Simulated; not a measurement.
Values are calculated unless marked as measured or tabulated.
All-electron atom: Pu IV in [Rn] 5f1.5 6d1.5 7p2 (fractional occupations, a model configuration). Code: a radial shooting solver on a logarithmic mesh with Libxc functionals. Model: scalar-relativistic Kohn-Sham, PBE, spin-polarised, spherical densities, point nucleus; open shells are filled with parallel spins first (spin-orbit coupling, left out, can overturn this in heavy ions).

Local quantities along the radius. ELF = 1/(1 + alpha^2) is the electron localisation function; alpha = (tau - tau_W)/tau_unif compares the Pauli kinetic energy density with that of the uniform gas (summed over spins). tau is taken from the large components.

```
   r/bohr * ELF (the largest magnitude, 0.999, reaches the edge; | marks zero)
 0.001378 |                                                      *
 0.001604 |                                                      *
 0.001882 |                                                      *
 0.002209 |                                                      *
 0.002572 |                                                      *
 0.003018 |                                                      *
 0.003542 |                                                      *
 0.004123 |                                                      *
 0.004838 |                                                      *
 0.005678 |                                                     *
  0.00661 |                                                     *
 0.007757 |                                                   *
  0.00903 |                                                *
   0.0106 |                                          *
  0.01244 |                                 *
  0.01448 |                        *
  0.01699 |                  *
  0.01994 |                  *
  0.02321 |                      *
  0.02724 |                             *
  0.03196 |                                    *
  0.03721 |                                        *
  0.04367 |                                       *
  0.05083 |                                  *
  0.05965 |                         *
     0.07 |                   *
   0.0815 |                    *
  0.09564 |                             *
   0.1122 |                                     *
   0.1307 |                                     *
   0.1533 |                             *
   0.1785 |                  *
   0.2095 |                 *
   0.2458 |                             *
   0.2862 |                                     *
   0.3358 |                                      *
   0.3941 |                             *
   0.4588 |                  *
   0.5384 |                  *
   0.6318 |                              *
   0.7355 |                                   *
   0.8631 |                             *
    1.005 |                    *
    1.179 |                    *
    1.384 |                             *
    1.611 |                                  *
     1.89 |                            *
    2.218 |             *
    2.583 |        *
    3.031 |               *
    3.557 |                           *
     4.14 |                              *
    4.859 |                       *
    5.656 |          *
    6.638 | *
     7.79 *
    9.068 *
```

On this mesh the ELF has minima near r = 0.020, 0.070, 0.21, 0.46, 1.2, 2.6 bohr, which separate the shells, and maxima near 0.037 (0.74), 0.13 (0.69), 0.34 (0.70), 0.74 (0.65), 1.6 (0.64), 4.1 (0.56).

Self-consistent cycle (total energy in hartree, residual of the potential): 1: -29549.80822, 2e+01; 2: -29565.01059, 1e+01; 3: -29567.99847, 1e+00; 4: -29567.59098, 3e-01; 5: -29567.60247, 5e-02; 6: -29567.61083, 4e-02; 7: -29567.61133, 3e-04; 8: -29567.61134, 5e-04; 9: -29567.61135, 6e-05; 10: -29567.61135, 3e-05; 11: -29567.61135, 2e-06; 12: -29567.61135, 2e-07; 13: -29567.61135, 1e-08.

Time and hardware: the calculation behind this needed 0.49 s on one thread of Arm Neoverse N1. The host was shared, so the time is rough.
